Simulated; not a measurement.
A made-up structure of CH₄B₂O, singlet:

```xyz
8
angstrom
B -0.4696 0.7783 -0.4200
B 0.7025 0.6695 0.8421
O 0.7298 -0.6894 0.7141
C -0.2587 -0.7873 -0.3732
H -1.1704 1.4580 -1.1028
H 1.3821 1.2357 1.6468
H -1.1083 -1.4021 -0.0558
H 1.1855 -1.2887 1.3256
```

It is relaxed with PBE-D4/def2-SVP and then PBE0-D4/def2-TZVP. Atoms count as bonded within 1.22 times the sum of their covalent radii (H–H: 0.88 Å). The end point is not checked to be a true minimum.

Task: Does its bonding change? (Judge from chemistry; the calculation decides.)

Result: The calculation gives: Yes. Formed: B2–C4; broken: none.

Where it ends: The first stage lowers the energy by 1.84 eV in 17 steps. It ends as CH₄B₂O ([BH]1[BH]2[OH][CH]12):
```
8
angstrom
B -0.3004 0.8022 -0.6012
B 0.6900 0.6574 0.6450
O 1.0762 -0.8186 0.4146
C -0.3544 -0.5430 -0.0514
H -1.1218 1.4860 -1.1097
H 0.9129 1.0501 1.7483
H -0.9969 -1.3534 0.2757
H 1.0873 -1.3068 1.2556
```

Labels in which every atom is bracketed show which atoms are joined, not bond orders.

For scale, one of the runs: PBE0-D4/def2-TZVP relaxation, 148 basis functions, launched by `dft run in.yaml --threads 2 --pin off --events-out ev --progress --plain --max-ram 4352MiB`. The run took about 22 s on 2 CPU threads of an Intel Xeon 6975P-C (shared host).
